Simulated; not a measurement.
A set of 12 reactions (ligand exchange), with CCSD(T)/CBS values in kJ/mol:

| reaction | ΔE |
| --- | --- |
| `FCO[SiH2][SiH3]` + `CC(C)S` → `CC(C)S[SiH3]` + `FCO[SiH3]` | -61.1 |
| `N[SiH](Cl)O[SiH3]` + `OB(O)F` → `OB(F)O[SiH3]` + `N[SiH](O)Cl` | 14.6 |
| `BC(C)Br` + `CC(N)F` → `BNC(C)F` + `CCBr` | -114.4 |
| `[AlH2][SiH2][SiH3]` + `O[Si]1(Cl)CO1` → `[SiH3]O[Si]1(Cl)CO1` + `[AlH2][SiH3]` | -90.6 |
| `BBCl` + `OC[SiH2]Br` → `BOC[SiH2]Br` + `BCl` | -159.4 |
| `C[Se]B(F)F` + H–F → `FB(F)F` + `C[SeH]` | -76.7 |
| `[AlH2][SiH2]Cl` + CH₃NH₂ → `CN[SiH2][AlH2]` + HCl | 58.8 |
| `[F][Al]([F])[SH]` + HI → `[F][Al]([F])[I]` + H₂S | -35.2 |
| `CCOB(C)F` + `C=N` → `C=NB(C)F` + `CCO` | 72.9 |
| `CC(=N)C[SiH3]` + `BN` → `BN[SiH3]` + `CC(C)=N` | -41.9 |
| `O[SiH2]SBF` + `S[SiH2]Cl` → `O[SiH2]S[SiH2]Cl` + `FBS` | -12.6 |
| `O[SiH2]SBF` + `N=CO` → `O/C=N/BF` + `O[SiH2]S` | -12.7 |

Isolated molecules relaxed with PBE0-D4/def2-TZVP; ΔE leaves out vibrations. CCSD(T)/CBS adds triple-zeta CCSD(T) − MP2 to the extrapolated MP2 energy (def2 sets, frozen cores). This one scheme is used for every species. DFT in def2-TZVPP. Elements past krypton have def2 core potentials. For Br, I, Se outer-core shells are correlated without core-valence functions, which leaves a few kJ/mol of doubt a bond. Scalar relativity is left out up to krypton. One conformer a species, not always the lowest. Close contacts that the SMILES don't draw, and that count in the energies: Br···B 2.28 Å in `BC(C)Br`.

Give the mean, mean absolute and largest difference (level minus CCSD(T)/CBS, kJ/mol) for: PBE-D4, r2SCAN-D4, ωB97X-V, ωB97M-V, PBE, r2SCAN, PBE0, HF/def2-TZVPP, CCSD/def2-TZVPP, HF/def2-QZVPP, MP2/def2-QZVPP, SCS-MP2/def2-QZVPP, HF/CBS(def2), CCSD/CBS(def2). (Estimate.)

Computed: 
```csv
level,mean,mean absolute,largest
PBE-D4,5.0,8.8,27.1
r2SCAN-D4,1.2,4.5,9.2
ωB97X-V,-0.2,2.8,-6.8
ωB97M-V,-1.2,2.5,-8.2
PBE,4.7,9.3,27.8
r2SCAN,1.2,4.8,9.6
PBE0,2.9,6.9,19.2
HF/def2-TZVPP,-9.1,12.5,-36.9
CCSD/def2-TZVPP,-1.6,3.5,-11.3
HF/def2-QZVPP,-9.7,13.2,-38.1
MP2/def2-QZVPP,-1.9,2.9,-10.4
SCS-MP2/def2-QZVPP,-3.5,3.9,-12.4
HF/CBS(def2),-9.8,13.3,-38.3
CCSD/CBS(def2),-1.2,2.0,-5.0
```

The largest T1 diagnostic in the set is 0.015, for `O/C=N/BF` (customary mark 0.02).

CCSD(T)/CBS is a level of theory with its own doubt, and the functionals carry their triple-zeta basis error, so these figures describe this set and don't rank the functionals.

Wall-clock times of runs on species here (2 to 15 atoms): PBE0-D4/def2-TZVPP single point (47 runs), 0.15 to 7 s each on 2 to 4 threads, plus one NVIDIA H100 GPU for 3 of the runs; B97M-V/def2-TZVPP single point (37 runs), 0.45 to 19 s each on 2 to 4 threads, plus one NVIDIA H100 GPU for one of the runs; MP2/def2-QZVPP single point (36 runs), 3.9 to 62 s each on 2 to 4 threads, plus one NVIDIA H100 GPU for 4 of the runs; PBE0-D4/def2-TZVP vibrational analysis (37 runs), 1.2 s to 4.8 min each on 2 to 4 threads, plus one NVIDIA H100 GPU for one of the runs. They ran on various AMD EPYC, Arm Neoverse and Intel Xeon processors (where recorded). Some hosts and some GPUs were shared, and the program was a development build.
